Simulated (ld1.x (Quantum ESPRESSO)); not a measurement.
In (Z = 49): ultrasoft pseudisation with LDA (PZ), non-relativistic reference atom.

In (Z = 49), ultrasoft, made with ld1.x (Quantum ESPRESSO) 7.5 (LDA (PZ), non-relativistic). Core [Ar] 3d10, reference 4s2 4p6 4d10 5s2 5p0.5 (charge +0.5). Waves: 4s (bound): rcut 1.15, rcutus 1.30 bohr; 5s (bound): rcut 1.15, rcutus 1.30 bohr; 4p (bound): rcut 1.55, rcutus 1.80 bohr; 5p (bound): rcut 1.55, rcutus 1.80 bohr; 4d (bound): rcut 1.65, rcutus 1.95 bohr; 4d channel at -1.3 Ry: rcut 1.65, rcutus 1.95 bohr. Local part: all-electron potential smoothed inside 1.40 bohr (lloc = -1). Core correction: Bessel-smoothed model core inside 0.65 bohr. Augmentation charge: PSQ, inside the norm-conserving radii.

All-electron outer shells of the reference configuration (LDA (PZ), non-relativistic, ld1.x):

| shell | level (eV) | outermost node (bohr) | outermost maximum (bohr) |
| --- | --- | --- | --- |
| 3d | -442.71 | – | 0.26 |
| 4s | -114.06 | 0.43 | 0.80 |
| 4p | -79.59 | 0.42 | 0.83 |
| 4d | -23.38 | 0.40 | 0.92 |
| 5s | -11.09 | 1.06 | 2.22 |
| 5p | -5.61 | 1.15 | 2.74 |

(1) Is the overlap operator S = 1 + Σ q|β⟩⟨β| positive definite (Bessel basis up to 400 Ry)?

(2) Tests: 4s2 4p6 4d10 5s2 5p1; 4s2 4p6 4d10 5s2 5p0; 4s2 4p6 4d10 5s1 5p0; 4s2 4p6 4d9 5s2 5p2; 4s2 4p6 4d10 5s0 5p0; 4s2 4p6 4d10 5s1 5p2; 4s2 4p6 4d9 5s2 5p1. Which has the largest error in its energy relative to the reference configuration, and how large is it?

## Answers

(1) No: its lowest eigenvalue is -13.961, in the s channel, so the generalised eigenproblem breaks down once the basis is large enough.

(2) 4s2 4p6 4d9 5s2 5p2, with -389 meV (all-electron minus pseudo) on +17.30 eV.

The ghost test of this file was not conclusive. Its overlap operator is not positive definite in a basis up to 400 Ry (lowest eigenvalue s -13.96, p -0.70), so the file is unfit for use: the generalised eigenproblem breaks down once the basis is large enough, and its test numbers describe a broken file.

The run behind this took 1.8 s (wall time) on one thread (processor not recorded).
